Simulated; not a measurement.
Calculated with an electronic-structure code (gas phase, PBE0-D4/def2-TZVP geometries, no zero-point term in ΔE). CBS: MP2 limit from def2 TZ/QZ plus the TZ coupled-cluster correction, frozen cores. DFT in def2-TZVPP. B3LYP here is the variant with VWN-RPA as its local correlation; programs differ in this. Each species was taken in one conformer, which may not be the lowest.

Consider the formal exchange of groups at a C–S bond: `CSC[SiH3]` + `CCC(C)C` → `CCC(C)CC` + `[SiH3]CS`.

```json
{"level": "PBE-D4", "ΔE (kJ/mol)": "5.3", "difference from CCSD(T)/CBS": "3.6"}
{"level": "r2SCAN-D4", "ΔE (kJ/mol)": "5.2", "difference from CCSD(T)/CBS": "3.5"}
{"level": "PBE0-D4", "ΔE (kJ/mol)": "3.7", "difference from CCSD(T)/CBS": "2.0"}
{"level": "B3LYP-D4", "ΔE (kJ/mol)": "4.1", "difference from CCSD(T)/CBS": "2.4"}
{"level": "ωB97X-V", "ΔE (kJ/mol)": "2.4", "difference from CCSD(T)/CBS": "0.7"}
{"level": "ωB97M-V", "ΔE (kJ/mol)": "1.8", "difference from CCSD(T)/CBS": "0.1"}
{"level": "B2PLYP", "ΔE (kJ/mol)": "5.3", "difference from CCSD(T)/CBS": "3.6"}
{"level": "PBE", "ΔE (kJ/mol)": "7.5", "difference from CCSD(T)/CBS": "5.8"}
{"level": "r2SCAN", "ΔE (kJ/mol)": "6.0", "difference from CCSD(T)/CBS": "4.3"}
{"level": "PBE0", "ΔE (kJ/mol)": "5.7", "difference from CCSD(T)/CBS": "4.0"}
{"level": "B3LYP", "ΔE (kJ/mol)": "7.3", "difference from CCSD(T)/CBS": "5.6"}
{"level": "HF/def2-TZVPP", "ΔE (kJ/mol)": "5.6", "difference from CCSD(T)/CBS": "3.9"}
{"level": "MP2/def2-TZVPP", "ΔE (kJ/mol)": "1.7", "difference from CCSD(T)/CBS": "0.0"}
{"level": "SCS-MP2/def2-TZVPP", "ΔE (kJ/mol)": "2.0", "difference from CCSD(T)/CBS": "0.3"}
{"level": "CCSD/def2-TZVPP", "ΔE (kJ/mol)": "-1.1", "difference from CCSD(T)/CBS": "-2.8"}
{"level": "CCSD(T)/def2-TZVPP", "ΔE (kJ/mol)": "-0.8", "difference from CCSD(T)/CBS": "-2.5"}
{"level": "HF/def2-QZVPP", "ΔE (kJ/mol)": "5.9", "difference from CCSD(T)/CBS": "4.2"}
{"level": "MP2/def2-QZVPP", "ΔE (kJ/mol)": "3.3", "difference from CCSD(T)/CBS": "1.6"}
{"level": "SCS-MP2/def2-QZVPP", "ΔE (kJ/mol)": "3.5", "difference from CCSD(T)/CBS": "1.8"}
{"level": "HF/CBS(def2)", "ΔE (kJ/mol)": "5.9", "difference from CCSD(T)/CBS": "4.2"}
{"level": "MP2/CBS(def2)", "ΔE (kJ/mol)": "4.3", "difference from CCSD(T)/CBS": "2.6"}
{"level": "CCSD/CBS(def2)", "ΔE (kJ/mol)": "1.4", "difference from CCSD(T)/CBS": "-0.3"}
{"level": "CCSD(T)/CBS", "ΔE (kJ/mol)": "1.7", "difference from CCSD(T)/CBS": "0"}
```

Largest T1 diagnostic among the species: 0.011.

In def2-TZVPP, CCSD(T) changes the Hartree–Fock value by −6.4 kJ/mol (the triples alone add +0.3 kJ/mol) and MP2 changes it by −3.8 kJ/mol. The D4 term adds −3.3 kJ/mol with B3LYP and −2.0 kJ/mol with PBE0; it sums over pairs of atoms, weighted by their polarisabilities, and B3LYP, whose exchange is more repulsive, gets the larger term.

CCSD(T)/CBS has its own doubt, a few kJ/mol and more with outer-core shells, so smaller differences from it don't rank the levels.

Wall times of runs on species here (9 to 20 atoms): PBE0-D4/def2-TZVPP single point (4 runs), 3.1 to 21 s each on 2 to 4 threads, plus one NVIDIA H100 GPU for 2 of the runs; B3LYP-D4/def2-TZVPP single point (4 runs), 4.4 to 16 s each on 2 to 4 threads, plus one NVIDIA H100 GPU for 2 of the runs; wB97X-V/def2-TZVPP single point (4 runs), 4.1 to 19 s each on 2 to 4 threads, plus one NVIDIA H100 GPU for 2 of the runs; wB97M-V/def2-TZVPP single point (4 runs), 6 to 19 s each on 2 to 4 threads, plus one NVIDIA H100 GPU for 2 of the runs; MP2/def2-QZVPP single point (4 runs), 9 to 24 s each on 2 to 4 threads, plus one NVIDIA H100 GPU for 2 of the runs; PBE0-D4/def2-TZVP vibrational analysis (2 runs), 99 s to 2.2 min each on 2 to 4 threads. They ran on various AMD EPYC and Arm Neoverse processors. The hosts and some GPUs were shared, and the program was a development build.
